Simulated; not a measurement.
All-electron atom: Sb19+ in [Ar] 3d10 4s2 4p1 5s1 (not the ground configuration).

Calculated with a radial shooting solver on a logarithmic mesh with Libxc functionals: Dirac Kohn-Sham, BLYP, spin-unpolarised, spherical densities, point nucleus; open shells fill j = l - 1/2 first.

Energy parts (Ry):
part                        energy
total                 -12654.44320
kinetic                13373.07442
electron-nucleus      -29438.13841
Hartree                 3715.65359
exchange-correlation    -305.03280

Orbitals (lengths in bohr, moments of r in powers of bohr; r(max) is where P^2 peaks):
orbital  occ.  eigenvalue (Ry)  <1/r>   r(max)
1s1/2       2        -2266.616  54.33  0.01834
2s1/2       2        -378.3469  12.64   0.1037
2p1/2       2        -356.7117  12.62  0.07976
2p3/2       4        -338.1467  11.72  0.08437
3s1/2       2        -104.0317  4.530   0.2983
3p1/2       2        -95.20747  4.445   0.2844
3p3/2       4        -91.68785  4.224   0.2946
3d3/2       4        -76.23102  4.083   0.2394
3d5/2       6        -75.48692  4.026   0.2423
4s1/2       2        -43.58390  2.043   0.6757
4p1/2       1        -40.24600  1.974   0.6839
4p3/2       0        -39.30374  1.909   0.7016
5s1/2       1        -23.89895  1.152    1.259

The highest occupied level is 5s1/2 at -325.16 eV. The configuration is held as typed, so some empty levels lie below it. Summed over all electrons, <r^2> = 5.531 bohr^2, which gives a Langevin (diamagnetic) susceptibility term of -4.38 x 10^-6 cm^3/mol.

Run time: the run behind this took 0.09 s of wall time on one thread of Arm Neoverse V2. The host was shared with other jobs.
